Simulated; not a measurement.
Gas-phase electronic energies from the program, PBE0-D4/def2-TZVP geometries. CCSD(T)/CBS is the MP2 limit (def2-TZVPP, def2-QZVPP) plus CCSD(T) − MP2 in def2-TZVPP, frozen cores. DFT in def2-TZVPP. For Se outer-core shells are correlated without core-valence functions, which leaves a few kJ/mol of doubt a bond. Scalar relativity is left out up to krypton. Each species was taken in one conformer, which may not be the lowest.

Reaction (ligand exchange at the Si–N bond): `CBN[SiH3]` + `C[SeH]` → `C[Se][SiH3]` + `CBN`

Is it downhill or uphill in electronic energy at CCSD(T)/CBS, and by how much? (An estimate is asked.)

Computed: Downhill: ΔE = -23.5 kJ/mol.

What do these levels give: PBE-D4, r2SCAN-D4, CAM-B3LYP-D4, r2SCANh, RPA@PBE/def2-TZVPP, MP2/def2-QZVPP? (Best estimate.)

The calculation gave: PBE-D4 -32.7, r2SCAN-D4 -26.8, CAM-B3LYP-D4 -17.9, r2SCANh -26.9, RPA@PBE/def2-TZVPP -15.6, MP2/def2-QZVPP -24.3 kJ/mol.

Largest T1 diagnostic among the species: 0.012.

In def2-TZVPP, CCSD(T) changes the Hartree–Fock value by −5.2 kJ/mol (the triples alone add −1.4 kJ/mol) and MP2 changes it by −8.1 kJ/mol. Leaving LDA and LC-ωPBE aside and taking each functional with its dispersion term where it has one, the values spread over 14.8 kJ/mol, from PBE-D4 to CAM-B3LYP-D4. LDA lies +5.2 kJ/mol from PBE without D4. From BLYP to BHLYP (50 % exact exchange), in def2-TZVPP and without D4, ΔE moves by +6.0 kJ/mol.

Wall times of runs on species here (6 to 12 atoms): PBE-D4/def2-TZVPP single point (4 runs), 1.6 to 5.5 s each; LC-wPBE/def2-TZVPP single point, 3.2 s; MP2/def2-QZVPP single point (4 runs), 9.5 to 42 s each; PBE0-D4/def2-TZVP vibrational analysis (4 runs), 43 s to 4 min each. They ran on 2 threads of Arm Neoverse V2 (where recorded). Some hosts were shared, so the times are rough. The program was a development build.
